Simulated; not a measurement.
Results of a calculation; reference values are marked as such.
Species: Si+. Configuration: [Ne] 3p1 4f2 (not the ground configuration).

Level of theory: non-relativistic Kohn-Sham, r2SCAN, spin-polarised, spherical densities, point nucleus; open shells are filled with parallel spins first; meta-GGA in the generalised Kohn-Sham scheme (a radial shooting solver on a logarithmic mesh with Libxc functionals).

Energy parts (hartree):
part                      energy
total                 -287.35508
kinetic                286.98051
electron-nucleus      -673.61685
Hartree                119.30025
exchange-correlation   -20.01900

Orbitals (lengths in bohr, moments of r in powers of bohr; <r^-3> diverges for s and p1/2; r(90%) holds 90 % of the orbital's charge):
orbital  occ.  eigenvalue (hartree)  r(90%)      <r^4>    <r^-3>     <r>
1s up       1             -66.96203   0.199  0.0007295         -  0.1116
1s down     1             -66.95512   0.199  0.0007292         -  0.1116
2s up       1              -6.29141   0.889     0.2664         -  0.5654
2s down     1              -6.28694   0.890     0.2658         -  0.5657
2p up       3              -4.63652   0.893     0.2803     48.32  0.5334
2p down     3              -4.62626   0.891     0.2750     48.31  0.5327
3p up       1              -0.83260    3.16      41.71     4.403   2.103
4f up       2              -0.11511    9.81       3801  0.008924   6.614

The highest occupied level is 4f up at -3.132 eV. Spin moment in Bohr magnetons: 3. Virial ratio -V/T = 2.00131. The density falls to 0.001 e/bohr^3 at r = 5.24 bohr. The spin density at the nucleus is 0.0224 e/bohr^3 (1s -0.1087, 2s 0.1311), a Fermi contact field of 1.18 T.

Timing: the calculation behind this took 0.12 s (wall time) on one thread (processor not recorded).
